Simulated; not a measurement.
`[OH][Ga]([OH])[SeH]` + `O[SiH2]C=S` → `S=C[SiH2][SeH]` + `[OH][Ga]([OH])[OH]`  (redistribution)

Computed with an electronic-structure code on PBE0-D4/def2-TZVP structures; ΔE is electronic, products minus reactants. CCSD(T)/CBS is the MP2 limit (def2-TZVPP, def2-QZVPP) plus CCSD(T) − MP2 in def2-TZVPP, frozen cores. Functionals use def2-TZVPP. B3LYP here is the variant with VWN-RPA as its local correlation; programs differ in this. For Ga, Se outer-core shells are correlated without core-valence functions, which leaves a few kJ/mol of doubt a bond. Scalar relativity is left out up to krypton. Each species was taken in one conformer, which may not be the lowest.

```json
{"level": "B3LYP", "ΔE (kJ/mol)": "86.0"}
{"level": "CCSD/CBS(def2)", "ΔE (kJ/mol)": "82.1"}
```

Task: What does CCSD(T)/CBS give? (Estimate.)

Result: the program gave: +81.3 kJ/mol. The listed levels differ from it by 4.7, 0.8 kJ/mol.

Largest T1 diagnostic among the species: 0.015.

In def2-TZVPP, CCSD(T) changes the Hartree–Fock value by −9.6 kJ/mol (the triples alone add −0.8 kJ/mol) and MP2 changes it by −12.0 kJ/mol. From PBE to PBE0 (25 % exact exchange), in def2-TZVPP and without D4, ΔE moves by +3.4 kJ/mol.

CCSD(T)/CBS has its own doubt, a few kJ/mol and more with outer-core shells, so smaller differences from it don't rank the levels.

Wall-clock times of runs on species here (7 to 8 atoms): PBE0-D4/def2-TZVPP single point (4 runs), 2.3 to 3.9 s each on 2 to 4 threads; PBE0-D4/def2-TZVP vibrational analysis (3 runs), 39 s to 2.2 min each on 2 threads, plus one NVIDIA H100 GPU for one of the runs. They ran on AMD EPYC 7R13 or Arm Neoverse V1. The hosts and some GPUs were shared with other jobs. The program was a development build.
